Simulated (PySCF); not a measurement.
## Vertical excitation energies

Species: C₂H₁₁FSSi₃.
SMILES: `C[SiH2]SC[Si@@H](F)[SiH3]`

Computed with TDDFT CAM-B3LYP/def2-SVPD, vertical, gas phase, core orbitals frozen in the response in PySCF 2.14.0, density-fitted response routines. One conformer (not necessarily the lowest) at the GFN2-xTB geometry, without solvent, vibrations or thermal averaging. Torsions of this conformer, `[CH3:1][SiH2:2][S:3][CH2:4][Si@@H:5]([F:6])[SiH3:7]`: C1–Si2–S3–C4 177°, Si2–S3–C4–Si5 180°, S3–C4–Si5–F6 174°.

| state | E (eV) | λ (nm) | f | main configurations (H = HOMO, L = LUMO) |
| --- | --- | --- | --- | --- |
| S1 | 5.44 | 227.9 | 0.0049 | H→L (56%), H→L+1 (28%) |
| S2 | 5.86 | 211.7 | 0.0039 | H→L (30%), H→L+2 (26%), H→L+1 (23%) |
| S3 | 6.28 | 197.4 | 0.0076 | H→L+2 (51%), H→L+1 (30%) |
| S4 | 6.62 | 187.3 | 0.011 | H-1→L (81%), H-2→L (10%) |
| S5 | 6.97 | 178.0 | 0.0072 | H→L+4 (31%), H→L+3 (27%) |
| S6 | 7.06 | 175.6 | 0.0082 | H→L+4 (31%), H→L+5 (28%), H→L+8 (12%) |
| S7 | 7.08 | 175.2 | 0.029 | H-2→L (60%), H-1→L+1 (16%), H-1→L (9%) |
| S8 | 7.22 | 171.8 | 0.032 | H-1→L+1 (52%), H-2→L (12%) |

Triplets (Tamm–Dancoff): T1 5.19 eV, H→L+1 (38%), H→L (32%), H→L+9 (10%); T2 5.38 eV, H→L (48%), H→L+2 (12%), H→L+1 (8%); T3 5.92 eV, H-1→L (52%), H-2→L (34%).

The lowest singlet comes at 228 nm (525 kJ/mol) in the ultraviolet; it is very weak; its leading configuration is HOMO→LUMO (56%). The most intense listed level is S8 at 7.22 eV (172 nm, f = 0.032), 1.78 eV above S1. It is the last of those listed, so stronger ones may follow. Löwdin shares by element: HOMO sulfur 70%, carbon 10% or more, silicon 9% or more; LUMO silicon 48% or more, sulfur 9%, hydrogen 8% or more (atoms not listed hold the other 35%). Weighted by f, the mean energy of these states is 6.88 eV. The oscillator strengths of these states sum to 0.104; summed over the whole spectrum of an exact calculation they would give the number of electrons, 90 (Thomas–Reiche–Kuhn). Of the 8 states listed, 3 reach f = 0.01 and none stays under 0.0005. The window holds the lowest 8 singlets.

On an Arm Neoverse N1 with one thread (shared host), this took 2.1 min wall and 1.2 GiB of memory at its peak.
